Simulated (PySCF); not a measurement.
Computed vibrations of [Tl(OCH3)2]+

[Tl(OCH3)2]+ (singlet). PySCF 2.14.0, RKS B3LYP, Tl def2-SVP with ECP60, O def2-SVP, C def2-SVP, H def2-SVP; non-relativistic Hamiltonian with scalar-relativistic core potentials where named; density fitting; no spin-orbit coupling. Central differences of gradients.

```xyz
11

Tl    0.0000    0.0210    0.0451
O     2.0136    0.1851    0.3165
C     2.9816   -0.3187   -0.6039
H     2.9107    0.1436   -1.6009
H     3.9399   -0.0071   -0.1480
H     2.9719   -1.4175   -0.6743
O    -2.0136    0.1851    0.3165
C    -2.9816   -0.3187   -0.6039
H    -2.9107    0.1436   -1.6009
H    -2.9719   -1.4175   -0.6743
H    -3.9399   -0.0071   -0.1480
```

Run from Python with OMP_NUM_THREADS=2. Where DIIS fails, smearing, a level shift and second-order steps follow.
It took 2.7 min on 2 threads of Intel(R) Xeon(R) Platinum 8488C (Sapphire Rapids) (shared host).

What are the harmonic wavenumbers and infrared intensities?

Modes are labelled in Cs; negative numbers are unstable modes, those under 60 cm⁻¹ near the noise; a finer grid moves soft modes by up to 10 cm⁻¹.
| cm⁻¹ | km/mol | symmetry |
| --- | --- | --- |
| -34 | – | a'' |
| 66 | 0.6 | a' |
| 73 | 1.2 | a' |
| 189 | 0.1 | a'' |
| 208 | 16.0 | a' |
| 235 | 8.1 | a'' |
| 270 | 3.9 | a' |
| 434 | 7.0 | a' |
| 527 | 8.3 | a'' |
| 958 | 57.7 | a' |
| 982 | 3.9 | a'' |
| 1126 | 184.0 | a'' |
| 1152 | 0.0 | a'' |
| 1152 | 0.9 | a' |
| 1154 | 10.3 | a' |
| 1412 | 0.0 | a'' |
| 1414 | 27.0 | a' |
| 1421 | 8.3 | a'' |
| 1424 | 0.2 | a' |
| 1476 | 106.8 | a'' |
| 1480 | 2.7 | a' |
| 3010 | 6.5 | a' |
| 3010 | 16.2 | a'' |
| 3100 | 166.3 | a'' |
| 3103 | 8.5 | a' |
| 3137 | 0.4 | a'' |
| 3137 | 15.2 | a' |

Is this a minimum?

Probably not: 1 unstable, though so soft as to be near the noise; the lowest moves the atoms so:
```
Tl   0.00  0.00  0.00
O    0.00 -0.18  0.10
C    0.00  0.12 -0.07
H    0.01  0.46  0.09
H    0.00 -0.06  0.05
H   -0.03  0.14 -0.44
O    0.00  0.18 -0.10
C    0.00 -0.12  0.07
H    0.01 -0.46 -0.09
H   -0.03 -0.14  0.44
H    0.00  0.06 -0.05
```
